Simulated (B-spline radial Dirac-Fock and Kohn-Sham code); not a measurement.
Th⁶⁺: input and output of one calculation

ΔSCF core binding energies without Breit or QED terms, calculated with a B-spline atomic structure program.

Input (task.json):

```json
{"items": [{"Z": 90, "q": 6, "cfg": [[1, 0, 2], [2, 0, 2], [2, 1, 6], [3, 0, 2], [3, 1, 6], [3, 2, 10], [4, 0, 2], [4, 1, 6], [4, 2, 10], [4, 3, 14], [5, 0, 2], [5, 1, 6], [5, 2, 10], [6, 0, 2], [6, 1, 4]], "A": 232, "rrms": 5.7848, "do": "settings", "holes": ["K", "L3", "M5"],
  "settings": [{"rel": "dirac", "method": "hf", "nuc": "fermi", "radius_factor": 1.0, "rmax": 45.0, "h": 0.5, "order": 8, "points": 10, "c_factor": 1.0, "maxit": 60, "damp": 0.5, "ndamp": 3, "tol": 1e-08}]}]}
```

Command: `python xray2_run.py task.json out`

Ground-state iterations:

```
iter   energy (Ha)        error
   1   -26492.63984474  4.78e+00
   2   -26501.14075873  5.43e-01
   3   -26501.90371849  1.68e-01
   4   -26501.97567367  6.35e-02
   5   -26501.98756056  1.61e-02
   6   -26501.98818974  3.49e-03
   7   -26501.98824119  3.86e-04
   8   -26501.98824189  6.24e-05
   9   -26501.98824190  1.80e-06
  10   -26501.98824190  3.40e-07
```

The ground state converged in 10 iterations, with total energy -26501.98824 Ha, virial ratio 1.82733 and highest orbital energy -82.57 eV. ΔSCF binding energies: K (1s) 110402.3 eV, L3 (2p3/2) 16432.2 eV, M5 (3d5/2) 3417.1 eV.
